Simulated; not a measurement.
Someone proposes this structure and relaxes it. C2H4OSi2, drawn as O[Si]1=C=C1[SiH3].

```xyz
9

C     -0.1296    -0.4808    -0.3793
C      0.7303    -1.4123    -0.8052
Si     1.6681    -0.5147     0.0962
O      3.1485    -0.0221     0.8593
Si    -1.8107     0.2599    -0.3177
H      3.1634     0.7995     1.4500
H     -1.7563     1.6357    -0.8335
H     -2.2861     0.2746     1.0735
H     -2.7276    -0.5398    -1.1433
```
Charge 0, spin multiplicity 1.

Calculation: PBE0/def2-TZVP, restricted.

After 23 energy evaluations the energy has fallen by 97.8 kcal/mol and it rearranges. Against the intended bonding: No longer counted as bonds: C1–Si3 (1.86 → 3.06 Å). The end point (C1): very flat minimum (lowest mode 6i cm⁻¹; its symmetry is not resolved).

Final geometry:
Distances (Å): C1–C2 1.220, C1–Si5 1.827, C2–Si3 1.854, Si3–O4 1.656, O4–H6 0.961, Si5–H7 1.483, Si5–H8 1.483, Si5–H9 1.483; angles (°): C2–C1–Si5 178.6, C1–C2–Si3 167.9, C2–Si3–O4 97.9, Si3–O4–H6 113.6, C1–Si5–H7 109.2, C1–Si5–H8 108.7, C1–Si5–H9 109.7, H7–Si5–H8 109.8, H7–Si5–H9 109.7, H8–Si5–H9 109.8.

Another start of this set ends 49.5 kcal/mol lower at this level (bonds 1 C–C, 2 C–H, 2 C–Si, 2 H–Si, 2 O–Si; Cs). Bonds are judged by distance (1.2 times the sum of covalent radii, 1.32 for bridging hydrogen, 1.5 where pieces are held stiffly; atoms across a flat four-ring of two O, N, S or halogen bridges, and doubly bridged s-block atoms, are not joined).
